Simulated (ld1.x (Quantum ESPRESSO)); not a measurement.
Po: excitation energies, all-electron against TM

* Element: polonium
* Generator: ld1.x (Quantum ESPRESSO) 7.5
* Type: norm-conserving Troullier–Martins (Kleinman–Bylander form)
* Functional: PBE
* Relativity: scalar-relativistic
* Frozen core: [Xe] 4f14
* Valence charge: 16
* Reference configuration: 5d10 6s2 6p4
* Partial waves: 6p (bound): rc 2.35 bohr; 5d (bound): rc 1.50 bohr; 6s (bound): rc 1.35 bohr
* Local potential: the s channel
* Core correction: Bessel-smoothed model core inside 1.00 bohr

Energies are relative to the spin-unpolarised reference configuration 5d10 6s2 6p4; without spin polarisation the order of configurations can differ from experiment.

```json
{"valence configuration": "5d10 6s2 6p3", "charge": "+1", "ΔE all-electron (eV)": "9.209", "error AE − PS (meV)": "-3.9"}
{"valence configuration": "5d10 6s2 6p2", "charge": "+2", "ΔE all-electron (eV)": "26.204", "error AE − PS (meV)": "-11"}
{"valence configuration": "5d10 6s2 6p1", "charge": "+3", "ΔE all-electron (eV)": "51.713", "error AE − PS (meV)": "-24"}
{"valence configuration": "5d9 6s2 6p5", "charge": "0", "ΔE all-electron (eV)": "29.352", "error AE − PS (meV)": "-91"}
{"valence configuration": "5d10 6s1 6p5", "charge": "0", "ΔE all-electron (eV)": "11.456", "error AE − PS (meV)": "-22"}
```

**Question.** What are ΔE and the potential's error for 5d10 6s2 6p4.3?

**Answer.** ΔE = -1.385 eV all-electron; the error (AE − PS) is +0.7 meV.

**Question.** What are ΔE and the potential's error for 5d9 6s2 6p4?

**Answer.** ΔE = 39.724 eV all-electron; the error (AE − PS) is -16 meV.

Levels in the configuration 5d10 6s2 6p4.3:

```
level  all-electron (eV)  pseudo (eV)
   5d            -30.959      -30.972
   6s            -14.731      -14.734
   6p             -3.633       -3.633
```

Run time: the calculation behind this took 1.8 s (wall time) on one thread (processor not recorded).
